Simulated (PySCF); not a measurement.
A GIAO shielding run with PySCF (density fitting, non-relativistic, gas phase) on `BCCOC`, C3H9BO:

```
$ OMP_NUM_THREADS=1 python probes_run.py task.json out

{"job": {"kind": "nmr", "xc": "PBE0", "basis": "6-311+G(2d,p)", "pop": true}, "charge": 0, "multiplicity": 1}
B      2.526523    -0.236636    -0.014922
C      1.186280     0.484673     0.300040
C     -0.099015    -0.192737    -0.114301
O     -1.188436     0.597631     0.263069
C     -2.418564     0.042343    -0.074168
H      2.567685    -1.314898    -0.568807
H      3.571872     0.284829     0.301518
H      1.238276     1.502122    -0.136696
H      1.171000     0.689922     1.389762
H     -0.169006    -1.198696     0.352604
H     -0.105400    -0.363310    -1.212476
H     -3.207551     0.730494     0.260771
H     -2.524314    -0.105811    -1.168211
H     -2.580715    -0.940369     0.413827
```

Hardware: 1 thread of an Arm Neoverse V1, shared host. The job also computes population analyses, field gradients.

Q: How large is the calculation?

A: 40 electrons, 189 basis functions and 621 auxiliary functions.

Q: How long does it take, and how much memory does it need?

A: 26 s of wall time, with 12 SCF cycles and 5 response iterations; peak memory 0.89 GiB. Times on a shared host scatter by some tens of per cent.

Q: And these other runs on the same molecule and hardware: GIAO shielding at B97-2/pcSseg-1; GIAO shielding at BHandHLYP/pcSseg-1; GIAO shielding at CAM-B3LYP/pcSseg-1; GIAO shielding at LC-wPBE/pcSseg-1; GIAO shielding at PBE0/6-31G; GIAO shielding at PBE0/STO-3G?

A: B97-2/pcSseg-1: 130 functions, 14 s; BHandHLYP/pcSseg-1: 130 functions, 15 s; CAM-B3LYP/pcSseg-1: 130 functions, 16 s; LC-wPBE/pcSseg-1: 130 functions, 20 s; PBE0/6-31G: 63 functions, 5.2 s; PBE0/STO-3G: 34 functions, 2.7 s.
